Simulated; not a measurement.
Values are calculated unless marked as measured or tabulated.
Po3+, configuration [Xe] 4f14 5d10 6s1.5 6p1 5f0.5 (fractional occupations, a model configuration).

Code: a radial shooting solver on a logarithmic mesh with Libxc functionals. Model: scalar-relativistic Kohn-Sham, r2SCAN, spin-polarised, spherical densities, finite nucleus; open shells are filled with parallel spins first (spin-orbit coupling, left out, can overturn this in heavy ions); meta-GGA in the generalised Kohn-Sham scheme; Fermi nuclear charge, rms radius 5.5628 fm.

Energy parts (eV):
part                       energy
total                  -603700.81
kinetic                 686732.47
electron-nucleus      -1507927.51
Hartree                 228444.57
exchange-correlation    -10950.33

Orbitals (lengths in bohr, moments of r in powers of bohr; <r^-3> diverges for s and p1/2):
1s up: occ. 1; eigenvalue (eV) -93354.81; <r^4> 3.139e-07; <1/r> 105.2
1s down: occ. 1; eigenvalue (eV) -93354.75; <r^4> 3.139e-07; <1/r> 105.2
2s up: occ. 1; eigenvalue (eV) -16906.57; <r^4> 0.00004481; <1/r> 24.75
2s down: occ. 1; eigenvalue (eV) -16906.57; <r^4> 0.00004481; <1/r> 24.75
2p up: occ. 3; eigenvalue (eV) -14427.53; <r^4> 0.00003782; <1/r> 21.54; <r^-3> 32580
2p down: occ. 3; eigenvalue (eV) -14427.51; <r^4> 0.00003782; <1/r> 21.54; <r^-3> 32580
3s up: occ. 1; eigenvalue (eV) -4139.430; <r^4> 0.001596; <1/r> 9.177
3s down: occ. 1; eigenvalue (eV) -4139.400; <r^4> 0.001596; <1/r> 9.177
3p up: occ. 3; eigenvalue (eV) -3430.724; <r^4> 0.001804; <1/r> 8.250; <r^-3> 7648
3p down: occ. 3; eigenvalue (eV) -3430.689; <r^4> 0.001804; <1/r> 8.250; <r^-3> 7648
3d up: occ. 5; eigenvalue (eV) -2727.366; <r^4> 0.001389; <1/r> 7.716; <r^-3> 910.8
3d down: occ. 5; eigenvalue (eV) -2727.336; <r^4> 0.001389; <1/r> 7.716; <r^-3> 910.8
4s up: occ. 1; eigenvalue (eV) -994.0916; <r^4> 0.03424; <1/r> 3.956
4s down: occ. 1; eigenvalue (eV) -994.0270; <r^4> 0.03423; <1/r> 3.956
4p up: occ. 3; eigenvalue (eV) -760.9667; <r^4> 0.04614; <1/r> 3.548; <r^-3> 1903
4p down: occ. 3; eigenvalue (eV) -760.8991; <r^4> 0.04612; <1/r> 3.548; <r^-3> 1903
4d up: occ. 5; eigenvalue (eV) -496.2503; <r^4> 0.06119; <1/r> 3.193; <r^-3> 202.2
4d down: occ. 5; eigenvalue (eV) -496.1730; <r^4> 0.06116; <1/r> 3.194; <r^-3> 202.3
4f up: occ. 7; eigenvalue (eV) -206.2071; <r^4> 0.09160; <1/r> 2.813; <r^-3> 42.05
4f down: occ. 7; eigenvalue (eV) -206.1204; <r^4> 0.09152; <1/r> 2.813; <r^-3> 42.06
5s up: occ. 1; eigenvalue (eV) -206.0010; <r^4> 0.7773; <1/r> 1.685
5s down: occ. 1; eigenvalue (eV) -205.8327; <r^4> 0.7763; <1/r> 1.684
5p up: occ. 3; eigenvalue (eV) -139.7018; <r^4> 1.344; <1/r> 1.451; <r^-3> 371.4
5p down: occ. 3; eigenvalue (eV) -139.5406; <r^4> 1.330; <1/r> 1.451; <r^-3> 371.6
5d up: occ. 5; eigenvalue (eV) -64.8690; <r^4> 3.903; <1/r> 1.126; <r^-3> 27.82
5d down: occ. 5; eigenvalue (eV) -64.3827; <r^4> 3.681; <1/r> 1.135; <r^-3> 28.29
5f up: occ. 0.5; eigenvalue (eV) -12.7301; <r^4> 243.2; <1/r> 0.4114; <r^-3> 0.6075
6s up: occ. 1; eigenvalue (eV) -46.0716; <r^4> 24.39; <1/r> 0.6698
6s down: occ. 0.5; eigenvalue (eV) -43.6370; <r^4> 23.55; <1/r> 0.6816
6p up: occ. 1; eigenvalue (eV) -31.8139; <r^4> 53.24; <1/r> 0.5449; <r^-3> 52.55
6p down: occ. 0; eigenvalue (eV) -29.1494; <r^4> 54.31; <1/r> 0.5455; <r^-3> 53.02
6d up: occ. 0; eigenvalue (eV) -17.1055; <r^4> 240.6; <1/r> 0.3760; <r^-3> 3.139
7s up: occ. 0; eigenvalue (eV) -17.1124; <r^4> 484.4; <1/r> 0.3099

The highest occupied level is 5f up at -12.730 eV. The configuration is held as typed, so some empty levels lie below it. The spin density at the nucleus is 223.0 e/bohr^3 (1s 0.2, 2s 0.9, 3s 0.7, 4s 0.6, 5s 2.9, 6s 217.8). Spin moment in Bohr magnetons: 2. The electron density at the nucleus is 3.486e+06 e/bohr^3 (large components only). Summed over all electrons, <r^2> = 47.58 bohr^2, which gives a Langevin (diamagnetic) susceptibility term of -37.7 x 10^-6 cm^3/mol. The density falls to 0.001 e/bohr^3 at r = 3.90 bohr.

Run on one thread of a shared host, so times are rough (Arm Neoverse V2): 0.28 s of CPU time, 0.28 s wall, 12 iterations on 2297 mesh points.
